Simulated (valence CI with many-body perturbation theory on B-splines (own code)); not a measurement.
Level structure of Pa LXI

Computed by valence CI with perturbative core correlation (CI+MBPT): three valence electrons over a frozen Dirac-Fock core [Ar] 3d10, radial functions for each j: 9 s, 9 p, 8 d, 6 f, 3 g, 1 h, with the one-electron correlation potential Σ1, the two-electron term Σ2, the three-electron term Σ3, Breit, model QED; selected CI, second order for the rest, scaled by the run's own slope (own B-spline code, finite nucleus).

No measured spectrum was set against this ion. As an estimate, large intervals hold to a few tenths of a per cent, small ones and those within an open d or f shell to about a per cent.

Levels 1 to 43 of 43, with energies above the lowest level, (4s^2 4p1/2) J=1/2. "Leading %" is the weight of the configuration and term that name the level; weights of strongly mixed levels are sums over their largest components and can fall short, so below about 35 % the name and the second component can differ from the true leading terms, or belong to a minority configuration. In the jj column 3d3/2^4 stands for four electrons in 3d with j = 3/2. Lifetimes count E1, E2, E3, M1 and M2 decay at the calculated energies, and are blank where another channel may lead or the interval is too uncertain; long ones can be off by a factor of two.

| No. | Configuration | Term | J | E (× 10³ cm⁻¹) | Leading % | Second component | Leading jj | Lifetime |
| --- | --- | --- | --- | --- | --- | --- | --- | --- |
| 1 | 4s2 4p | 2P° | 1/2 | 0.00 | 100 |  | 4s^2 4p1/2 (100 %) |  |
| 2 | 4s 4p2 | 4P | 1/2 | 1164.8 | 50 | 31 % 4s 4p2 2S | 4s 4p1/2^2 (99 %) | 14.9 ps |
| 3 | 4s2 4p | 2P° | 3/2 | 2402.0 | 99 |  | 4s^2 4p3/2 (99 %) | 3.16 ns |
| 4 | 4s 4p2 | 4P | 3/2 | 3412.4 | 89 | 9 % 4s 4p2 2D | 4s 4p1/2 4p3/2 (100 %) | 30.4 ps |
| 5 | 4s 4p2 | 2D | 5/2 | 3507.6 | 63 | 37 % 4s 4p2 4P | 4s 4p1/2 4p3/2 (99 %) | 34.7 ps |
| 6 | 4s 4p2 | 2D | 3/2 | 3634.3 | 58 | 35 % 4s 4p2 2P | 4s 4p1/2 4p3/2 (95 %) | 445 fs |
| 7 | 4s 4p2 | 2P | 1/2 | 3654.1 | 69 | 31 % 4s 4p2 4P | 4s 4p1/2 4p3/2 (99 %) | 253 fs |
| 8 | 4s2 4d | 2D | 3/2 | 4212.3 | 95 |  | 4s^2 4d3/2 (95 %) | 176 fs |
| 9 | 4s2 4d | 2D | 5/2 | 4687.8 | 98 |  | 4s^2 4d5/2 (98 %) | 1.25 ps |
| 10 | 4p3 | 2P° | 3/2 | 4791.9 | 46 | 26 % 4p3 2D° | 4p1/2^2 4p3/2 (94 %) | 598 fs |
| 11 | 4s 4p 4d | 4F° | 3/2 | 5132.6 | 77 | 18 % 4s 4p 4d 2D° | 4s 4p1/2 4d3/2 (99 %) | 5.16 ps |
| 12 | 4s 4p 4d | 4F° | 5/2 | 5221.9 | 42 | 32 % 4s 4p 4d 2F° | 4s 4p1/2 4d3/2 (98 %) | 13.0 ps |
| 13 | 4s 4p 4d | 4D° | 1/2 | 5362.6 | 55 | 38 % 4s 4p 4d 2P° | 4s 4p1/2 4d3/2 (99 %) | 183 fs |
| 14 | 4s 4p 4d | 4D° | 3/2 | 5387.0 | 31 | 25 % 4s 4p 4d 2P° | 4s 4p1/2 4d3/2 (95 %) | 159 fs |
| 15 | 4s 4p 4d | 4P° | 5/2 | 5714.2 | 39 | 31 % 4s 4p 4d 4D° | 4s 4p1/2 4d5/2 (100 %) | 1.26 ps |
| 16 | 4s 4p 4d | 4F° | 7/2 | 5784.5 | 40 | 36 % 4s 4p 4d 2F° | 4s 4p1/2 4d5/2 (98 %) | 1.54 ps |
| 17 | 4s 4p 4d | 2F° | 5/2 | 5849.1 | 52 | 21 % 4s 4p 4d 2D° | 4s 4p1/2 4d5/2 (98 %) | 1.39 ps |
| 18 | 4s 4p 4d | 2P° | 3/2 | 5867.3 | 38 | 34 % 4s 4p 4d 2D° | 4s 4p1/2 4d5/2 (95 %) | 841 fs |
| 19 | 4s 4p2 | 4P | 5/2 | 5870.8 | 62 | 37 % 4s 4p2 2D | 4s 4p3/2^2 (99 %) | 941 fs |
| 20 | 4s 4p2 | 2S | 1/2 | 6052.4 | 68 | 19 % 4s 4p2 4P | 4s 4p3/2^2 (99 %) | 358 fs |
| 21 | 4s 4p2 | 2P | 3/2 | 6086.9 | 60 | 31 % 4s 4p2 2D | 4s 4p3/2^2 (99 %) | 173 fs |
| 22 | 4p2 4d | 2D | 3/2 | 6475.5 | 42 | 33 % 4p2 4d 4F | 4p1/2^2 4d3/2 (99 %) | 3.99 ps |
| 23 | 4s2 4f | 2F° | 5/2 | 6539.5 | 98 |  | 4s^2 4f5/2 (98 %) | 1.97 ps |
| 24 | 4s2 4f | 2F° | 7/2 | 6695.2 | 98 |  | 4s^2 4f7/2 (98 %) | 2.57 ps |
| 25 | 4p2 4d | 2D | 5/2 | 7039.3 | 34 | 19 % 4p2 4d 4D | 4p1/2^2 4d5/2 (97 %) | 1.30 ps |
| 26 | 4p3 | 4S° | 3/2 | 7151.9 | 53 | 44 % 4p3 2D° | 4p1/2 4p3/2^2 (97 %) | 190 fs |
| 27 | 4p3 | 2D° | 5/2 | 7165.5 | 92 |  | 4p1/2 4p3/2^2 (92 %) | 279 fs |
| 28 | 4p3 | 2P° | 1/2 | 7250.8 | 94 | 5 % 4s 4p 4d 2P° | 4p1/2 4p3/2^2 (94 %) | 243 fs |
| 29 | 4s 4p 4f | 4G | 5/2 | 7559.8 | 66 | 13 % 4s 4p 4f 4F | 4s 4p1/2 4f5/2 (99 %) | 1.52 ps |
| 30 | 4s 4p 4d | 4D° | 3/2 | 7626.6 | 44 | 36 % 4s 4p 4d 4P° | 4s 4p3/2 4d3/2 (99 %) | 230 fs |
| 31 | 4s 4p 4d | 4P° | 1/2 | 7628.2 | 84 | 14 % 4s 4p 4d 4D° | 4s 4p3/2 4d3/2 (99 %) | 255 fs |
| 32 | 4s 4p 4d | 4D° | 5/2 | 7630.7 | 46 | 23 % 4s 4p 4d 4F° | 4s 4p3/2 4d3/2 (95 %) | 201 fs |
| 33 | 4s 4p 4f | 4G | 7/2 | 7631.7 | 41 | 26 % 4s 4p 4f 2G | 4s 4p1/2 4f5/2 (96 %) | 1.78 ps |
| 34 | 4s 4p 4d | 4F° | 7/2 | 7673.6 | 42 | 38 % 4s 4p 4d 2F° | 4s 4p3/2 4d3/2 (95 %) | 252 fs |
| 35 | 4s 4p 4f | 2D | 5/2 | 7680.5 | 28 | 23 % 4s 4p 4f 2F | 4s 4p1/2 4f5/2 (97 %) | 1.62 ps |
| 36 | 4s 4p 4f | 4F | 3/2 | 7686.8 | 50 | 38 % 4s 4p 4f 2D | 4s 4p1/2 4f5/2 (99 %) | 1.36 ps |
| 37 | 4s 4p 4f | 4D | 7/2 | 7729.9 | 38 | 26 % 4s 4p 4f 4F | 4s 4p1/2 4f7/2 (98 %) | 2.72 ps |
| 38 | 4s 4p 4d | 2D° | 3/2 | 7801.3 | 61 | 19 % 4s 4p 4d 4P° | 4s 4p3/2 4d3/2 (93 %) | 132 fs |
| 39 | 4s 4p 4f | 2G | 9/2 | 7805.7 | 39 | 33 % 4s 4p 4f 4G | 4s 4p1/2 4f7/2 (99 %) | 2.98 ps |
| 40 | 4s 4p 4f | 2G | 7/2 | 7831.8 | 44 | 26 % 4s 4p 4f 2F | 4s 4p1/2 4f7/2 (98 %) | 2.49 ps |
| 41 | 4s 4p 4f | 2D | 5/2 | 7847.0 | 41 | 32 % 4s 4p 4f 2F | 4s 4p1/2 4f7/2 (94 %) | 1.91 ps |
| 42 | 4s 4p 4d | 2F° | 5/2 | 7865.8 | 65 | 16 % 4s 4p 4d 2D° | 4s 4p3/2 4d3/2 (96 %) | 111 fs |
| 43 | 4s 4p 4d | 2P° | 1/2 | 7870.4 | 70 | 23 % 4s 4p 4d 4D° | 4s 4p3/2 4d3/2 (95 %) | 113 fs |

The ionisation energy to 4s2 1S_0 of the next ion comes out as 4162.3 eV (NIST: 4161 ± 10 eV (theoretical)). All 43 levels together are meant to be complete up to 7933.3 × 10³ cm⁻¹.

Cost: the calculation behind this needed 37 s on one thread of Arm Neoverse V1. The host was shared with other jobs, which can slow a run.
